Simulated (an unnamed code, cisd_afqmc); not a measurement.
Species: C2H2O, charge 0, singlet. C2H2O (SMILES C(O)#C).
B3LYP-D3(BJ)/def2-TZVP minimum from the unnamed code:
```xyz
5

C      1.3080    -0.1153    -0.1364
C      0.1216    -0.0059    -0.0156
O     -1.1689     0.1846     0.0722
H      2.3584    -0.2191    -0.2392
H     -1.5848    -0.5301     0.5735
```

Atomisation energy term by term, kcal/mol (programs: unnamed code, cisd_afqmc). Open shells are spin-unrestricted; no spin-orbit coupling. Cores are frozen in correlated methods. Rows without X2C or -DK are non-relativistic. AFQMC/CISD: phaseless, guided by CISD from CCSD amplitudes; bars are statistical, one sigma. Outlying blocks are dropped, and bars are widened where a walk drifts. Over all cases where full CI ran beside it in this data, AFQMC minus full CI had a median of +0.1 mEh and passed +0.4 mEh in a tenth of the cases. CBS(X,Y): correlation extrapolated as X^-3, Hartree-Fock from the larger set (Q,5: extrapolated as (X+1)exp(-9√X)). A bracket is a step between two methods taken in the basis named. 'core' is core correlation in cc-pwCVTZ, 'X2C' scalar relativity in cc-pVTZ-DK, both at CCSD(T). For partners of very few electrons the exact lower level stands in for a higher one.

```json
[
 {"term": "Hartree-Fock", "basis": "CBS(cc-pVQZ,cc-pV5Z)", "kcal/mol": "336.10"},
 {"term": "CCSD correlation", "basis": "CBS(cc-pVQZ,cc-pV5Z)", "kcal/mol": "148.26"},
 {"term": "(T)", "basis": "CBS(cc-pVQZ,cc-pV5Z)", "kcal/mol": "12.63"},
 {"term": "CCSDT(Q) - CCSD(T)", "basis": "cc-pVTZ", "kcal/mol": "0.16"},
 {"term": "core correlation", "basis": "cc-pwCVTZ", "kcal/mol": "2.85"},
 {"term": "scalar relativity", "basis": "X2C, cc-pVTZ-DK", "kcal/mol": "-0.59"},
 {"term": "minus zero-point energy", "basis": "B3LYP-D3(BJ)/def2-TZVP, harmonic", "kcal/mol": "-19.82"},
 {"term": "sum: D0", "basis": "", "kcal/mol": "479.6"}
]
```

The step beyond CCSD(T) by other levels: AFQMC/CISD in cc-pVDZ 0.42 ± 0.22; CCSDT(Q) in cc-pVDZ 0.73; AFQMC/CISD in cc-pVTZ -0.05 ± 0.26 kcal/mol.
